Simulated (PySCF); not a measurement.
## CH3N2Si (charge 1, multiplicity 1)

These are B3LYP-D3(BJ)/def2-TZVP (PySCF 2.14.0) values and carry that method's errors. In this run the bonds changed from the drawn structure N#C[N+][SiH3].

```json
{
  "HOMO": "-13.85 eV",
  "LUMO": "-9.30 eV",
  "HOMO–LUMO gap": "4.55 eV",
  "total_energy": "-438.6669 Ha",
  "cost": "around 29 core-seconds (rough)"
}
```

```xyz
7

N      2.0768    -1.3615     1.1115
C      1.2682    -0.5558     0.9656
N      0.2949     0.3672     0.7660
Si    -1.0176     0.1559    -0.2457
H     -1.9463     1.2838    -0.3102
H     -1.0952    -1.1225    -0.9509
H      0.4192     1.2329     1.2930
```
Charge +1, spin multiplicity 1.
